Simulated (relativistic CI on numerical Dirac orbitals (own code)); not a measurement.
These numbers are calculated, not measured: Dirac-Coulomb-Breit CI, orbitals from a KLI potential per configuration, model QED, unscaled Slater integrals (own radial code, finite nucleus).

Configuration list (outside the closed core [Kr]): 4d10.4f14.5s2, 4d10.4f14.5s.5p, 4d10.4f14.5s.5d, 4d10.4f14.5s.5f, 4d10.4f14.5p.5d, 4d10.4f13.5s2.5p, 4d10.4f14.5s.5g, 4d10.4f13.5s2.5d, 4d10.4f14.5s.6s, 4d10.4f14.5p.5g, 4d10.4f14.5d.5f, 4d10.4f14.5s.6p, 4d10.4f13.5s2.5f, 4d10.4f14.5s.6d, 4d9.4f14.5s2.5p, 4d10.4f13.5s2.6s, 4d10.4f14.5s.6f, 4d10.4f14.5p2, 4d10.4f13.5p3, 4d10.4f13.5p2.5d, 4d10.4f14.5d2, 4d10.4f13.5p.5d2, 4d10.4f13.5d3, 4d10.4f14.5f2, 4d10.4f13.5p.5f2, 4d10.4f13.5d.5f2, 4d10.4f14.5p.5f, 4d10.4f13.5p2.5f, 4d10.4f13.5p.5d.5f, 4d10.4f14.5g2, 4d10.4f13.5p.5g2, 4d10.4f13.5d.5g2, 4d10.4f14.5d.5g, 4d10.4f13.5p.5d.5g, 4d10.4f13.5d2.5g. Double excitations out of closed p, d and f shells are left out; levels of such configurations are missing from the list, as are those of other unlisted configurations, and high levels can miss mixing partners. These lack a partner that the ground configuration has and come out too high: 4d9.4f14.5s2.5p, 4d10.4f13.5s2.6s, 4d10.4f13.5s2.5f.

At this charge energies of transitions that change n are usually good to better than 1 %, and those within a shell (Δn = 0) to a few per cent.

Outline of the computed level scheme of Fm XXXIX. Lowest level of each configuration: 4d10.4f14.5s2 1S_0 at 0.000 eV; 4d10.4f14.5s.5p 3P°_0 at 76.072 eV; 4d10.4f14.5p2 3P_0 at 171.762 eV; 4d10.4f13.5s2.5p 3D_3 at 322.315 eV; 4d10.4f14.5s.5d 3D_1 at 340.334 eV; 4d10.4f14.5p.5d 3F°_2 at 421.512 eV; 4d10.4f14.5s.5f 3F°_3 at 525.458 eV; 4d10.4f13.5s2.5d 3P°_2 at 584.942 eV.

Some strong electric-dipole decays among the lowest 45 levels: 4d10.4f14.5p.5d 3D°_1 → 4d10.4f14.5p2 3P_0 (2.4e+12 s⁻¹); 4d10.4f13.5s2.5d 3H°_5 → 4d10.4f13.5s2.5p 3G_4 (1.9e+12 s⁻¹); 4d10.4f14.5p2 1S_0 → 4d10.4f14.5s.5p 1P°_1 (1.9e+12 s⁻¹); 4d10.4f13.5s2.5d 3P°_2 → 4d10.4f13.5s2.5p 3D_3 (1.7e+12 s⁻¹); 4d10.4f14.5s.5p 1P°_1 → 4d10.4f14.5s2 1S_0 (1.4e+12 s⁻¹); 4d10.4f13.5s2.5d 3F°_3 → 4d10.4f13.5s2.5p 3D_3 (1.4e+12 s⁻¹); 4d10.4f14.5p.5d 3F°_3 → 4d10.4f14.5p2 1D_2 (1.3e+12 s⁻¹); 4d10.4f14.5s.5d 3D_1 → 4d10.4f14.5s.5p 3P°_0 (1.2e+12 s⁻¹).

LS names give the leading component of a level, which can be under half, so a name can repeat, a term be missing and a line seem to break the LS rules.

Run time: the run behind this took 18 s of wall time on one thread of Arm Neoverse V2. The host was shared, so the time is rough.
